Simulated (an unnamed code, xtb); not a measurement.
**C4H5F2Ga: which of two isomers lies lower**

Structure a: `C=C/C(F)=[CH]/[GaH][F]`, a singlet. Structure b: `F/C=C1/C[C@@H]1[GaH][F]`, a singlet. Both are isolated molecules in the gas phase, relaxed with r2SCAN-D4/def2-SVP; the shapes shown needn't be the lowest conformers.

a (Å):

```xyz
12

C     0.9034    1.5434    1.6030
C     0.7852    0.2189    1.4066
C    -0.4651   -0.5077    1.5446
C    -0.6699   -1.8299    1.3680
F    -1.5072    0.2793    1.8905
F    -2.2895   -4.4146    1.2840
Ga   -2.3836   -2.6803    1.5823
H     1.8665    2.0464    1.4873
H     0.0381    2.1500    1.8835
H     1.6511   -0.3892    1.1258
H     0.2104   -2.4182    1.0889
H    -3.7962   -2.1687    1.9540
```

b (Å):

```xyz
12

C    -0.0687   -1.9453    2.0573
C     0.0923   -1.7005    0.7674
C     0.7936   -1.9536   -0.4822
C    -0.3085   -0.8755   -0.3854
F    -0.9671   -1.2659    2.7951
F     2.0041    1.0150    0.0532
Ga    0.2627    0.9717   -0.2258
H     0.4800   -2.6932    2.6374
H     0.5485   -2.8650   -1.0412
H     1.8324   -1.6140   -0.5787
H    -1.2781   -1.1122   -0.8441
H    -0.4324    2.3580   -0.2430
```

Estimate which is lower in electronic energy at CCSD(T)/def2-SVP + ΔMP2/def2-TZVPP, and by roughly how much.

The CCSD(T)/def2-SVP + ΔMP2/def2-TZVPP calculation puts structure a lower, by 1.093 eV.

The same difference at several levels:

```csv
level,geometry,E(b) − E(a) (eV),departure from the last row (eV),"job, with rough time for the two"
r2SCAN-D4/def2-SVP,r2SCAN-D4/def2-SVP,+0.977,−0.116,"optimisation, 1.7 min"
HF/def2-SVP,r2SCAN-D4/def2-SVP,+1.212,+0.119,part of the CCSD(T) run
MP2/def2-SVP,r2SCAN-D4/def2-SVP,+0.959,−0.134,part of the CCSD(T) run
CCSD(T)/def2-SVP,r2SCAN-D4/def2-SVP,+1.063,−0.030,single point
CCSD(T)/def2-SVP + ΔMP2/def2-TZVPP,r2SCAN-D4/def2-SVP,+1.093,,"single point, 81 s"
```

As drawn, b has 2 C–C in place of 1 C=C. Structure a has no ring, b a 3-membered ring.

The levels shown agree on the order. The largest departure from CCSD(T)/def2-SVP + ΔMP2/def2-TZVPP is that of MP2/def2-SVP, 0.134 eV. Levels run at GFN2-xTB geometries aren't shown. The last row adds to CCSD(T) the change of the MP2 difference between the two basis sets, here +0.030 eV.

With thermal terms from frequencies at re-optimised GFN2-xTB minima (ideal gas, soft modes damped towards free rotors, one conformer each, 298.15 K, 1 atm): on the last row, ΔE + ΔZPE = +1.105, ΔH = +1.092, ΔG = +1.123 eV.

The correlated steps freeze 15 core orbitals; the filled d shell of Ga is correlated, in a basis made for valence electrons. Mirror images aren't counted in ΔG. Codes used: unnamed code, xtb 6.7.1; the last row on 4 threads of Arm Neoverse V2 on a shared host.

Wall times with 12 atoms in the input: unnamed code (10 runs), 0.28 to 54 s each. They ran on 4 threads of Arm Neoverse V2. The machines were shared, and the unnamed code was a development build.
